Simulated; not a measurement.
trans-[Cr(NH3)2(CN)4]- (C₄H₆CrN₆⁻). Charge -1, multiplicity 4. Geometry PBE-D4/def2-SVP.

| atom | x (Å) | y (Å) | z (Å) |
| --- | --- | --- | --- |
| Cr1 | 0.000 | 0.000 | 0.000 |
| N2 | -1.073 | -1.019 | 1.473 |
| H3 | -1.855 | -1.525 | 1.039 |
| H4 | -1.438 | -0.339 | 2.150 |
| H5 | -0.454 | -1.684 | 1.953 |
| N6 | 1.073 | 1.019 | -1.473 |
| H7 | 0.460 | 1.701 | -1.937 |
| H8 | 1.417 | 0.341 | -2.163 |
| H9 | 1.869 | 1.505 | -1.043 |
| C10 | -0.480 | 1.797 | 0.879 |
| N11 | -0.769 | 2.817 | 1.402 |
| C12 | 0.479 | -1.799 | -0.877 |
| N13 | 0.765 | -2.821 | -1.397 |
| C14 | -1.695 | 0.114 | -1.160 |
| N15 | -2.670 | 0.178 | -1.825 |
| C16 | 1.697 | -0.113 | 1.159 |
| N17 | 2.674 | -0.175 | 1.821 |

LC-ωPBE has ω = 0.4 bohr⁻¹. At HF/STO-3G the charge -1 quartet is spin-contaminated (final ⟨S²⟩ up to 4.40, 3.75 for a pure state).

Q: Estimate the α-spin orbital energies around the gap (eV) with HF/STO-3G, r2SCAN-D4/def2-TZVPD, PBE0-D4/def2-SVPD, PBE0-D4/def2-TZVPD, LC-ωPBE/def2-TZVPD.

A: 
| orbital | HF/STO-3G | r2SCAN-D4/def2-TZVPD | PBE0-D4/def2-SVPD | PBE0-D4/def2-TZVPD | LC-ωPBE/def2-TZVPD |
| --- | --- | --- | --- | --- | --- |
| HOMO−9 | -5.74 | -4.54 | -5.74 | -5.74 | -8.74 |
| HOMO−8 | -5.46 | -4.54 | -5.74 | -5.74 | -8.74 |
| HOMO−7 | -5.37 | -4.43 | -5.49 | -5.48 | -8.39 |
| HOMO−6 | -5.14 | -4.35 | -5.43 | -5.41 | -8.37 |
| HOMO−5 | -5.03 | -3.97 | -5.06 | -5.04 | -7.97 |
| HOMO−4 | -5.01 | -3.74 | -4.86 | -4.87 | -7.71 |
| HOMO−3 | -5.00 | -3.74 | -4.86 | -4.87 | -7.71 |
| HOMO−2 | -4.72 | -3.07 | -4.75 | -4.70 | -7.52 |
| HOMO−1 | -4.67 | -3.07 | -4.75 | -4.70 | -7.52 |
| HOMO | -4.67 | -2.82 | -4.45 | -4.40 | -7.20 |
| LUMO | 13.88 | 1.05 | 1.80 | 1.77 | 3.43 |
| LUMO+1 | 15.61 | 2.13 | 2.65 | 2.35 | 3.67 |
| LUMO+2 | 15.63 | 2.19 | 3.03 | 3.05 | 4.17 |
| LUMO+3 | 15.89 | 2.75 | 3.12 | 3.10 | 4.17 |
| LUMO+4 | 16.11 | 3.49 | 3.91 | 3.34 | 4.89 |
| LUMO+5 | 16.11 | 3.49 | 3.91 | 3.34 | 5.18 |
| β HOMO | -4.11 | -3.68 | -4.82 | -4.82 | -7.67 |
| β LUMO | 14.61 | 0.43 | 1.42 | 1.43 | 3.59 |

Run times: 5 timed runs behind this (inputs of 17 atoms) took 2.7 to 71 s of wall time each (median 45 s), on 4 threads of Intel Xeon Platinum 8259CL. For example: PBE0-D4/def2-SVPD single point, 32 s; LC-wPBE/def2-TZVPD single point, 45 s; r2SCAN-D4/def2-TZVPD single point, 59 s; PBE0-D4/def2-TZVPD single point, 71 s. Launch command: `dft run in.yaml --threads 4 --pin off --events-out ev --progress --plain --max-ram 9574MiB`. Each time covers all that its run computed. The hosts were shared, so the times are rough. The program was a development build.
